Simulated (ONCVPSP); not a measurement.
Building the ONCV potential for Co (Z = 27) (LDA (Perdew-Zunger), non-relativistic).

* Element: Co
* Generator: ONCVPSP 4.0.1
* Type: optimised norm-conserving Vanderbilt (ONCV)
* Functional: LDA (Perdew-Zunger)
* Relativity: non-relativistic
* Frozen core: [Ne]
* Valence charge: 17
* Reference configuration: 3s2 3p6 3d8 4s1
* Partial waves: 3s+4s: rc 1.40 bohr, ncon 4, nbas 8, qcut 6.9 1/bohr, 2 projectors; 3p: rc 1.30 bohr, ncon 4, nbas 8, qcut 8.5 1/bohr, 2 projectors, debl 3.6 Ha; 3d: rc 1.55 bohr, ncon 5, nbas 9, qcut 10.2 1/bohr, 3 projectors, debl 2.4 Ha
* Local potential: polynomial inside 1.00 bohr (lpopt 5, dvloc0 0 Ha)
* Core correction: polynomial model core, fcfact 0.2

All-electron outer shells of the reference configuration (LDA (Perdew-Zunger), non-relativistic, ld1.x):

```json
{"shell": "2p", "level (eV)": "-760.63", "outermost node (bohr)": "–", "outermost maximum (bohr)": "0.17"}
{"shell": "3s", "level (eV)": "-94.44", "outermost node (bohr)": "0.32", "outermost maximum (bohr)": "0.68"}
{"shell": "3p", "level (eV)": "-60.18", "outermost node (bohr)": "0.29", "outermost maximum (bohr)": "0.68"}
{"shell": "3d", "level (eV)": "-4.64", "outermost node (bohr)": "–", "outermost maximum (bohr)": "0.67"}
{"shell": "4s", "level (eV)": "-4.47", "outermost node (bohr)": "0.98", "outermost maximum (bohr)": "2.47"}
```

Q: Does the generator finish with these settings?

A: Yes, a potential is produced and its reference levels are reproduced.

Q: Estimate the cutoffs (Ha) at which the residual kinetic energy of the hardest occupied pseudo-wave falls to 1 and 0.1 mHa per electron.

A: 44 Ha and 50 Ha.

Q: Does the potential have ghost states?

A: No bound ghost flagged; no localised positive-energy state flagged.

Q: Which valence shell sets the plane-wave cutoff?

A: 3d: 44 Ha for 1 mHa per electron, against 31 Ha for 3p.

Q: Tests: 3s2 3p6 3d7 4s2; 3s2 3p6 3d7 4s1; 3s2 3p6 3d7 4s0; 3s2 3p6 3d7 4s0 4p1. Which has the largest error in its energy relative to the reference configuration, and how large is it?

A: 3s2 3p6 3d7 4s2, with +19 meV (all-electron minus pseudo) on +1.58 eV.

Run time: the ONCVPSP run behind this took 4.9 s on one thread (processor not recorded).
